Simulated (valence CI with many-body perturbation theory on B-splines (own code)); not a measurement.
## E1 transitions of Ac XXIV

Method: relativistic CI+MBPT: six valence electrons over a frozen Dirac-Fock core [Kr] 4d10 4f14, radial functions for each j: 9 s, 9 p, 8 d, 6 f, 3 g, 1 h, with the one-electron correlation potential Σ1, the two-electron term Σ2, the three-electron term Σ3, Breit, model QED; selected CI, second order for the rest, scaled by the run's own slope (own B-spline code, finite nucleus).

No measured spectrum was set against this ion. As an estimate, levels hold to about 250 cm⁻¹ or 0.2 % of their energy and the worst to 1 %, as in measured heavy ions of charge 2 to 7; those with d or f electrons hold less well. Among the levels kept, up to 290 cm⁻¹ of a level comes from second order outside the variational space, and about a tenth of that is noise between levels of different J, which matters for small intervals. The list stops below the first excitations out of the core.

Lines 1 to 24 of 24 in falling wavelength, among levels below 115.76 eV, chosen from the strongest by gf and those to the six lowest levels. Wavelengths and rates use the calculated energies, so an error of 2000 cm⁻¹ moves a line at 3491 Å by 7 % and its rate by three times that or more. Electric multipoles are in the length gauge, E1 and E2 with the static RPA response of the core. Weak lines are less certain than strong ones. Lines between different terms over intervals too small for the method are left out, as are lines whose strength nearly cancels. The highest levels of a list are the least certain.

Levels are named by their leading jj configuration (3d3/2^4 stands for four electrons in 3d with j = 3/2), which in mixed levels can hold well under half, so a name can repeat and another be missing.

```csv
λ vac (Å),Upper,Lower,A (s⁻¹),S (a.u.) with core polarisation,S without
3491,(5s^2 5p1/2^2 5p3/2 5d5/2) J=1,(5s^2 5p3/2^4) J=0,2.53e+03,1.59e-04,1.90e-04
889.8,(5s^2 5p3/2^4) J=0,(5s^2 5p1/2^2 5p3/2 5d3/2) J=1,1.15e+05,4.00e-05,4.82e-05
324.0,(5s^2 5p1/2^2 5p3/2 5d3/2) J=2,(5s^2 5p1/2 5p3/2^3) J=2,1.50e+07,1.26e-03,1.57e-03
312.6,(5s^2 5p1/2^2 5p3/2 5d3/2) J=1,(5s^2 5p1/2 5p3/2^3) J=2,1.21e+08,5.46e-03,6.66e-03
307.6,(5s^2 5p1/2^2 5p3/2 5d3/2) J=3,(5s^2 5p1/2 5p3/2^3) J=2,3.17e+06,3.18e-04,3.64e-04
304.0,(5s^2 5p1/2^2 5p3/2 5d3/2) J=2,(5s^2 5p1/2 5p3/2^3) J=1,1.32e+07,9.15e-04,1.11e-03
293.9,(5s^2 5p1/2^2 5p3/2 5d3/2) J=1,(5s^2 5p1/2 5p3/2^3) J=1,1.12e+07,4.22e-04,5.43e-04
292.9,(5s^2 5p1/2^2 5p3/2 5d3/2) J=0,(5s^2 5p1/2 5p3/2^3) J=1,2.24e+07,2.78e-04,3.22e-04
256.9,(5s^2 5p1/2^2 5p3/2 5d5/2) J=2,(5s^2 5p1/2 5p3/2^3) J=2,4.69e+08,1.96e-02,2.41e-02
244.1,(5s^2 5p1/2^2 5p3/2 5d5/2) J=2,(5s^2 5p1/2 5p3/2^3) J=1,5.57e+08,2.00e-02,2.45e-02
222.1,(5s^2 5p1/2^2 5p3/2 5d5/2) J=3,(5s^2 5p1/2 5p3/2^3) J=2,3.74e+04,1.42e-06,1.08e-06
216.9,(5s^2 5p1/2^2 5p3/2 5d5/2) J=1,(5s^2 5p1/2 5p3/2^3) J=2,8.14e+08,1.23e-02,1.49e-02
207.8,(5s^2 5p1/2^2 5p3/2 5d5/2) J=1,(5s^2 5p1/2 5p3/2^3) J=1,1.46e+08,1.93e-03,2.36e-03
202.8,(5s 5p1/2^2 5p3/2^3) J=2,(5s^2 5p1/2 5p3/2^3) J=2,4.94e+09,1.02e-01,1.24e-01
194.8,(5s 5p1/2^2 5p3/2^3) J=2,(5s^2 5p1/2 5p3/2^3) J=1,6.44e+09,1.17e-01,1.43e-01
139.7,(5s^2 5p1/2^2 5p3/2 5d3/2) J=1,(5s^2 5p1/2^2 5p3/2^2) J=0,2.51e+09,1.02e-02,1.15e-02
134.3,(5s^2 5p1/2^2 5p3/2 5d3/2) J=2,(5s^2 5p1/2^2 5p3/2^2) J=2,6.31e+09,3.77e-02,4.32e-02
132.3,(5s^2 5p1/2^2 5p3/2 5d3/2) J=1,(5s^2 5p1/2^2 5p3/2^2) J=2,9.73e+09,3.33e-02,3.78e-02
131.4,(5s^2 5p1/2^2 5p3/2 5d3/2) J=3,(5s^2 5p1/2^2 5p3/2^2) J=2,7.74e+05,6.07e-06,1.18e-05
121.2,(5s^2 5p1/2^2 5p3/2 5d5/2) J=2,(5s^2 5p1/2^2 5p3/2^2) J=2,2.62e+10,1.15e-01,1.29e-01
116.7,(5s^2 5p1/2^2 5p3/2 5d5/2) J=1,(5s^2 5p1/2^2 5p3/2^2) J=0,1.04e+11,2.44e-01,2.79e-01
112.8,(5s^2 5p1/2^2 5p3/2 5d5/2) J=3,(5s^2 5p1/2^2 5p3/2^2) J=2,3.10e+11,1.54e+00,1.77e+00
111.5,(5s^2 5p1/2^2 5p3/2 5d5/2) J=1,(5s^2 5p1/2^2 5p3/2^2) J=2,6.24e+10,1.28e-01,1.50e-01
107.6,(5s 5p1/2^2 5p3/2^3) J=2,(5s^2 5p1/2^2 5p3/2^2) J=2,2.40e+11,7.37e-01,8.67e-01
```

The calculation behind this took 7.8 min of wall time on one thread of Intel Xeon at 2.3 GHz. The host was shared with other jobs.
